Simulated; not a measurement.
Results at the PBE0-D4/def2-TZVP geometry: LUMO energy (B3LYP/def2-TZVPP) -1.96 eV; HOMO–LUMO gap (PBE0/def2-TZVPP) 7.07 eV; HOMO energy (PBE0/def2-TZVPP) -8.72 eV.

Each molecule was computed in one conformer, which needn't be the lowest.

(1) Which molecule gave them?
A. `[CH3][Al-]([CH3])([F])[AsH3+]`
B. `[NH3+][In-]([Cl])([Cl])[Cl]`
C. `C[NH2+][InH3-]`
D. `[Cl][Al-]([Cl])([Cl])[AsH3+]`

Results:

(1) B. The others give `C[NH2+][InH3-]`: -0.62, 6.93, -7.27; `[CH3][Al-]([CH3])([F])[AsH3+]`: -0.44, 7.15, -7.35; `[Cl][Al-]([Cl])([Cl])[AsH3+]`: -0.90, 7.96, -8.66.

B3LYP here is the variant with VWN-RPA as its local correlation; programs differ in this.

Wall-clock times of runs on species here: PBE0-D4/def2-TZVP vibrational analysis (4 runs), 1.7 to 14 min each. They ran on 2 to 4 threads of Arm Neoverse V1 or Intel Xeon at 2.5 GHz (where recorded), plus one NVIDIA H100 GPU for one of the runs. Some shared hosts and GPUs; development build.
